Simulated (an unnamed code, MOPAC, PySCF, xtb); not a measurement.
Complex: NH3 (SMILES N) (first 4 atoms) with CHF3 (SMILES FC(F)F); geometry from B3LYP-D3(BJ)/def2-TZVP, rigid monomers moved along the line of their centres of mass till N1···H9 is 2.04 Å.
(charge 0, multiplicity 1):
| atom | x (Å) | y (Å) | z (Å) |
|---|---|---|---|
| N | -0.0733 | -0.1000 | 0.0294 |
| H | 0.7195 | -0.6063 | -0.3493 |
| H | -0.9114 | -0.5810 | -0.2784 |
| H | -0.0779 | 0.8174 | -0.4029 |
| F | 1.2763 | 0.4657 | 3.5651 |
| C | 0.0532 | 0.0883 | 3.1492 |
| F | -0.8365 | 0.9851 | 3.6134 |
| F | -0.2265 | -1.1015 | 3.7126 |
| H | 0.0125 | 0.0246 | 2.0598 |

Monomers are frozen at their geometry in the pair; levels with a basis set take the counterpoise correction. Rows marked so take none.

Frozen-core correlation. Rows in 6-311+G** carry no dispersion term and start afresh at each structure. The state that PM3 reach isn't checked.

Programs: unnamed code (Gaussian basis) for Hartree–Fock, density functionals and correlated methods; MOPAC for PM3 (differences of heats of formation); PySCF for 6-311+G** rows, the dispersion terms; xtb for the GFN methods.

| level | interaction energy (kJ/mol) |
|---|---|
| PM3 | -12.4 |
| GFN2-xTB | -23.9 |
| HF/aug-cc-pVTZ | -8.0 |
| r2SCAN-D4/def2-TZVPPD | -14.0 |
| B3LYP/6-311+G** (no counterpoise) | -18.5 |
| B3LYP-D3(BJ)/def2-TZVPPD | -16.3 |
| PBE0-D4/def2-TZVPPD | -17.7 |
| wB97M-V/def2-TZVPPD | -14.9 |
| SCS-MP2/aug-cc-pVDZ | [?] |

What belongs in the gaps?


- SCS-MP2/aug-cc-pVDZ, interaction energy (kJ/mol): -9.3

The unnamed code is a quantum-chemistry and plane-wave program.
